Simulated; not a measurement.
Total energies of [CpRu(CO)2]2 bridged (C₁₄H₁₀O₄Ru₂) from the program at PBE0-D4/def2-TZVP, gas phase (1 Eh = 27.2114 eV = 2625.5 kJ/mol). The reference geometry is relaxed at PBE-D4/def2-SVP.

```xyz
30

Ru    0.634    0.100   -1.196
C     1.849   -1.224   -0.780
O     2.633   -2.061   -0.545
C     0.930    1.033    0.581
O     1.666    1.850    1.039
Ru   -0.635   -0.101    1.196
C    -1.848    1.226    0.781
O    -2.631    2.063    0.547
C    -0.932   -1.034   -0.582
O    -1.669   -1.849   -1.041
C    -0.527    1.714   -2.397
C    -0.498    0.505   -3.174
C     0.868    0.185   -3.439
C     1.693    1.226   -2.851
C     0.825    2.170   -2.227
C    -1.692   -1.154    2.893
C    -0.904   -2.150    2.244
C     0.477   -1.772    2.364
C     0.546   -0.562    3.136
C    -0.787   -0.163    3.450
H    -1.427    2.216   -2.022
H    -1.368   -0.094   -3.468
H     1.231   -0.673   -4.018
H     2.787    1.287   -2.905
H     1.139    3.063   -1.674
H    -2.785   -1.151    2.988
H    -1.289   -3.025    1.706
H     1.333   -2.326    1.959
H     1.460   -0.015    3.397
H    -1.079    0.716    4.037
```

```tsv
state	geometry	energy (Eh)
charge 0 singlet	reference	-1029.82156
charge 1 doublet	reference	-1029.56328
charge 1 doublet	relaxed at PBE-D4/def2-SVP	-1029.57135
free Ru atom (quintet)	–	-94.79423
free C atom (triplet)	–	-37.80537
free O atom (triplet)	–	-75.01860
free H atom (doublet)	–	-0.50104
```

In the def2 sets Ru takes a core potential; there is no spin–orbit coupling. Single mean-field runs in def2-TZVP are fitted with def2-universal-jkfit.

(1) Work out the vertical ionisation energy to the doublet.

(2) How much does the charge 1 doublet relax, and what is the adiabatic ionisation energy?

(3) What is the binding energy per atom against free atoms?

(1) E(charge 1 doublet) − E(charge 0 singlet) = -1029.56328 − (-1029.82156) = 0.25828 Eh = 7.03 eV. For comparison, −ε of the highest occupied level is 5.67 eV at this level, 1.36 eV less.

(2) Relaxation: -1029.56328 − (-1029.57135) = 0.00807 Eh = 0.22 eV. Adiabatic ionisation energy: 0.25021 Eh = 6.81 eV, without zero-point energy. 

(3) Atoms: 2 × (-94.79423) + 14 × (-37.80537) + 4 × (-75.01860) + 10 × (-0.50104) = -1023.94844 Eh. Binding: -1023.94844 − (-1029.82156) = 5.87312 Eh = 159.82 eV, or 5.33 eV for each of 30 atoms (no zero-point energy, no counterpoise term).

The restricted singlet is unstable towards broken spin symmetry in Hartree–Fock (as tested in another run); at PBE0-D4/def2-TZVP this wasn't settled.

Cost: 3 timed runs behind this (PBE0-D4/def2-TZVP single point; inputs of 30 atoms) needed 5.5 to 12 s of wall time each, on one NVIDIA H100 GPU, with 2 threads of AMD EPYC 7R13. Launch command: `dft run in.yaml --threads 2 --pin off --events-out ev --progress --plain --max-ram 31744MiB --backend cuda --devices 0, --max-vram 18GiB`. The hosts and some GPUs were shared with other jobs. The program was a development build.
